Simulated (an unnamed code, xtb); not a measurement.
Two isomers of C4H8BN3

Structure I: `N#CC1(B(N)N)CC1`, a singlet. Structure II: `C=CCNB(N)C#N`, a singlet. Both are isolated molecules in the gas phase, relaxed with B3LYP/def2-SVP; each stands in its lowest conformer found.

I (Å):

```tsv
atom	x (Å)	y (Å)	z (Å)
C	-0.4487	1.3300	-0.8736
C	0.1147	0.2041	-0.1656
C	1.4600	0.4437	0.5322
C	0.2244	0.3450	1.3581
B	-0.2015	-1.2267	-0.8124
N	-0.9262	2.1951	-1.4846
N	0.3046	-2.3962	-0.1874
N	-0.9771	-1.2774	-1.9906
H	0.1420	-3.3288	-0.5450
H	0.8602	-2.3908	0.6566
H	-1.2257	-2.1345	-2.4678
H	-1.3380	-0.4429	-2.4365
H	1.9213	1.4271	0.4095
H	2.1673	-0.3901	0.5192
H	-0.1701	1.2600	1.8075
H	0.0381	-0.5599	1.9431
```

II (Å):

| atom | x (Å) | y (Å) | z (Å) |
| --- | --- | --- | --- |
| C | -1.6427 | 1.2039 | 1.4026 |
| C | -1.1496 | 0.0056 | 1.0805 |
| C | -1.0713 | -0.5444 | -0.3232 |
| C | 0.6315 | 1.1733 | -2.2021 |
| B | 1.1608 | -0.1511 | -1.5475 |
| N | 0.2830 | -0.9012 | -0.7339 |
| N | 2.4937 | -0.5243 | -1.8280 |
| N | 0.2438 | 2.1520 | -2.6913 |
| H | -1.6782 | 1.5496 | 2.4395 |
| H | -2.0270 | 1.8880 | 0.6386 |
| H | -0.7642 | -0.6496 | 1.8737 |
| H | -1.4732 | 0.1950 | -1.0316 |
| H | -1.7183 | -1.4387 | -0.4007 |
| H | 0.6355 | -1.7472 | -0.2970 |
| H | 3.0914 | 0.0185 | -2.4367 |
| H | 2.9360 | -1.3554 | -1.4560 |

Q: Estimate which is lower in electronic energy at CCSD(T)/def2-SVP + ΔMP2/def2-TZVPP, and by roughly how much.

A: Too close to call at this level: CCSD(T)/def2-SVP + ΔMP2/def2-TZVPP gives E(II) − E(I) = +0.62 kcal/mol.

The same difference at several levels:

| level | geometry | E(II) − E(I) (kcal/mol) | departure from the last row (kcal/mol) | job, with rough time for the two |
| --- | --- | --- | --- | --- |
| B3LYP/def2-SVP | B3LYP/def2-SVP | −2.22 | −2.84 | optimisation, 98 s |
| HF/def2-SVP | B3LYP/def2-SVP | −3.26 | −3.88 | part of the CCSD(T) run |
| MP2/def2-SVP | B3LYP/def2-SVP | +3.66 | +3.05 | part of the CCSD(T) run |
| CCSD(T)/def2-SVP | B3LYP/def2-SVP | −0.50 | −1.12 | single point |
| CCSD(T)/def2-SVP + ΔMP2/def2-TZVPP | B3LYP/def2-SVP | +0.62 |  | single point, 1.7 min |

As drawn, II has 1 C=C, 1 C–N, 1 C–H in place of 3 C–C, 1 N–H. Structure I has a 3-membered ring, II no ring.

The largest departure from CCSD(T)/def2-SVP + ΔMP2/def2-TZVPP is that of HF/def2-SVP, 3.88 kcal/mol. Levels run at GFN2-xTB geometries aren't shown. The last row adds to CCSD(T) the change of the MP2 difference between the two basis sets, here +1.12 kcal/mol.

With thermal terms from frequencies at re-optimised GFN2-xTB minima (ideal gas, soft modes damped towards free rotors, one conformer each, 298.15 K, 1 atm): on the last row, ΔE + ΔZPE = −0.11, ΔH = +0.27, ΔG = −1.08 kcal/mol.

The correlated steps freeze 8 core orbitals. Programs: unnamed code, xtb 6.7.1; the last row on 4 threads of Arm Neoverse V1 on a shared host.

Wall-clock times with 16 atoms in the input: unnamed code (10 runs), 0.2 to 55 s each. They ran on 4 threads of Arm Neoverse V1. The machines were shared with other jobs. The unnamed code was a development build.
